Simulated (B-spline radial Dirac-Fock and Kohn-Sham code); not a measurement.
## Elastic and transport cross sections of fermium for electrons

These are calculated numbers from an atomic code on a B-spline grid; the model is relativistic (Dirac) partial waves in the static field of the Dirac-Fock atom with Furness-McCarthy exchange, without polarisation or absorption potentials. σ_tr1 and σ_tr2 weight the cross section with 1 − P₁ and 1 − P₂ of cos θ; "backward" is the share scattered beyond 90°.

| energy (eV) | σ (a₀²) | σ_tr1 (a₀²) | σ_tr2 (a₀²) | σ/σ_tr1 | backward (%) |
| --- | --- | --- | --- | --- | --- |
| 391 | 15.2 | 4.10 | 5.78 | 3.71 | 9.4 |
| 428 | 15.2 | 3.99 | 5.63 | 3.80 | 9.8 |
| 500 | ? | ? | ? | ? | ? |
| 586 | 14.5 | 3.65 | 4.78 | 3.98 | 12 |
| 705 | 13.8 | 3.39 | 4.15 | 4.06 | 12 |
| 1000 | 12.0 | 2.78 | 2.99 | 4.32 | 10 |
| 1050 | 11.8 | 2.69 | 2.85 | 4.37 | 10 |
| 1300 | 10.7 | 2.29 | 2.30 | 4.68 | 9.0 |
| 1500 | 10.0 | 2.02 | 1.99 | 4.95 | 8.4 |
| 1700 | 9.45 | 1.80 | 1.76 | 5.24 | 7.9 |

Problem. Fill in the row for 500 eV.

Solution. σ = 15.0 a₀², σ_tr1 = 3.83 a₀², σ_tr2 = 5.27 a₀², σ/σ_tr1 = 3.91, backward 11 %. The ratio σ/σ_tr1 is roughly the number of elastic collisions that randomise the direction.
